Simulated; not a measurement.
`[NH2][Cd][F]` + CH₃OH → `C[O][Cd][F]` + NH₃  (ligand exchange at a Cd–N bond)

Program: an electronic-structure code. Geometries: PBE0-D4/def2-TZVP. ΔE: electronic, gas phase. CBS: MP2 limit from def2 TZ/QZ plus the TZ coupled-cluster correction, frozen cores. This one scheme is used for every species. DFT in def2-TZVPP. B3LYP here is the variant with VWN-RPA as its local correlation; programs differ in this. HSE06 is defined as in plane-wave codes. Elements past krypton have def2 core potentials. For Cd outer-core shells are correlated without core-valence functions, which leaves a few kJ/mol of doubt a bond. One conformer a species, not always the lowest.

```csv
level,ΔE (kcal/mol),difference from CCSD(T)/CBS
LDA (SPW92),1.1,1.2
PBE-D4,-0.5,-0.4
revPBE-D4,-0.9,-0.8
BLYP-D4,-1.6,-1.5
r2SCAN-D4,-1.1,-1.0
B97M-V,-2.1,-2.0
PBE0-D4,0.1,0.2
B3LYP-D4,-0.9,-0.8
r2SCANh-D4,-0.7,-0.6
r2SCAN0-D4,-0.3,-0.2
HSE06-D4,0.1,0.2
BHLYP-D4,-0.8,-0.7
ωB97X-V,-0.8,-0.7
ωB97M-V,-0.2,-0.1
B2PLYP,-0.5,-0.4
PBE-QIDH,0.3,0.4
revPBE,-0.5,-0.4
BLYP,-1.1,-1.0
r2SCAN,-1.0,-0.9
PBE0,0.4,0.5
B3LYP,-0.5,-0.4
r2SCANh,-0.6,-0.5
r2SCAN0,-0.2,-0.1
HSE06,0.4,0.5
CAM-B3LYP,-0.4,-0.3
LC-ωPBE,-0.5,-0.4
RPA@PBE/def2-TZVPP,-0.4,-0.3
HF/def2-SVP,-3.0,-2.9
MP2/def2-SVP,-1.0,-0.9
CCSD/def2-SVP,-1.7,-1.6
CCSD(T)/def2-SVP,-1.7,-1.6
HF/def2-TZVPP,-1.5,-1.4
MP2/def2-TZVPP,1.0,1.1
CCSD/def2-TZVPP,0.0,0.1
CCSD(T)/def2-TZVPP,0.0,0.1
MP2/def2-QZVPP,0.8,0.9
SCS-MP2/def2-QZVPP,0.1,0.2
HF/CBS(def2),-1.9,-1.8
MP2/CBS(def2),0.9,1.0
CCSD/CBS(def2),-0.1,0.0
CCSD(T)/CBS,-0.1,0
```

Largest T1 diagnostic among the species: 0.018.

Leaving LDA and LC-ωPBE aside and taking each functional with its dispersion term where it has one, the values spread over 2.4 kcal/mol, from B97M-V to PBE-QIDH. LDA lies +1.3 kcal/mol from PBE without D4. At CCSD(T), def2-SVP lies −1.6 kcal/mol from the extrapolated value and def2-TZVPP +0.1 kcal/mol.

CCSD(T)/CBS has its own doubt, a few kJ/mol and more with outer-core shells, so smaller differences from it don't rank the levels.

Wall times of runs on species here (4 to 7 atoms): revPBE-D4/def2-TZVPP single point (4 runs), 0.56 to 6 s each on 2 to 4 threads; PBE-D4/def2-TZVPP single point (4 runs), 1.1 to 8.5 s each on 2 to 4 threads; r2SCAN0-D4/def2-TZVPP single point (4 runs), 0.86 to 8.6 s each on 2 to 4 threads; B97M-V/def2-TZVPP single point (4 runs), 1.2 to 15 s each on 2 to 4 threads; PBE0-D4/def2-TZVP relaxation (4 runs), 2.4 s to 2.4 min each on 2 to 4 threads; CCSD(T)/def2-QZVPP single point (2 runs), 10 to 87 s each on 2 threads. The processor was AMD EPYC 7R13 (where recorded). Some hosts were shared, and the program was a development build.
